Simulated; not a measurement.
Yb IV, configuration [Kr] 4d10 4f13 5s2 5p5.5 5d0.5 (fractional occupations, a model configuration).

Calculated with a radial shooting solver on a logarithmic mesh with Libxc functionals: Dirac Kohn-Sham, LDA (Slater exchange, VWN5 correlation), spin-unpolarised, spherical densities, finite nucleus; open shells fill j = l - 1/2 first; Fermi nuclear charge, rms radius 5.3108 fm.

Energy parts (hartree):
total: -14063.4433
kinetic: 15615.4407
electron-nucleus: -34843.1331
Hartree: 5449.0109
exchange-correlation: -284.7619

Orbitals (lengths in bohr, moments of r in powers of bohr; <r^-3> diverges for s and p1/2):
\begin{tabular}{lrrrr}
orbital & occ. & eigenvalue (hartree) & <r> & <r^-3> \\ \hline
1s1/2 & 2 & -2246.542 & 0.01968 & - \\
2s1/2 & 2 & -381.5361 & 0.08281 & - \\
2p1/2 & 2 & -364.1620 & 0.06875 & - \\
2p3/2 & 4 & -325.7299 & 0.07624 & 13460 \\
3s1/2 & 2 & -86.99704 & 0.2165 & - \\
3p1/2 & 2 & -79.29846 & 0.2062 & - \\
3p3/2 & 4 & -71.14463 & 0.2203 & 2971 \\
3d3/2 & 4 & -57.97013 & 0.1936 & 509.1 \\
3d5/2 & 6 & -56.18707 & 0.1979 & 441.1 \\
4s1/2 & 2 & -18.14316 & 0.4878 & - \\
4p1/2 & 2 & -15.02567 & 0.4953 & - \\
4p3/2 & 4 & -13.16836 & 0.5278 & 676.3 \\
4d3/2 & 4 & -8.02419 & 0.5524 & 99.86 \\
4d5/2 & 6 & -7.68524 & 0.5638 & 84.83 \\
4f5/2 & 6 & -1.41364 & 0.7222 & 13.44 \\
4f7/2 & 7 & -1.36204 & 0.7356 & 12.81 \\
5s1/2 & 2 & -3.20273 & 1.184 & - \\
5p1/2 & 2 & -2.32669 & 1.316 & - \\
5p3/2 & 3.5 & -2.07671 & 1.415 & 89.61 \\
5d3/2 & 0.5 & -0.97008 & 1.992 & 6.632 \\
5d5/2 & 0 & -0.94810 & 2.035 & 5.579 \\
\end{tabular}

The highest occupied level is 5d3/2 at -26.397 eV. Summed over all electrons, <r^2> = 33.27 bohr^2, which gives a Langevin (diamagnetic) susceptibility term of -26.3 x 10^-6 cm^3/mol.

Run time: the calculation behind this took 0.16 s of wall time on one thread (processor not recorded).
